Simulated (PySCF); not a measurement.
Gas-phase reaction: 2 CF3Br → Br2 + 2 CF2 + F2

Computed with PySCF and rigid-rotor harmonic-oscillator thermochemistry at 1 bar. † marks an energy on the PBE0/def2-TZVP geometry and frequencies; other levels use their own. 6-31G* has spherical d functions here. All species are closed-shell singlets. B3LYP is the form with VWN-RPA correlation. Br: all electrons, no relativistic terms.

PBE0/def2-SVP† gives ΔH°(298 K) = 1042 kJ.

Question: What do r2SCAN/def2-TZVP†, B3LYP/6-31G*, B3LYP/def2-TZVP† give?

Answer: r2SCAN/def2-TZVP†: 995 kJ; B3LYP/6-31G*: 957 kJ; B3LYP/def2-TZVP†: 918 kJ. For scale, ΔH°(298 K) is 1042 kJ at this level, 952 kJ at ωB97M-V/def2-TZVP†, and runs from 859 to 1094 kJ over the 20 levels computed.
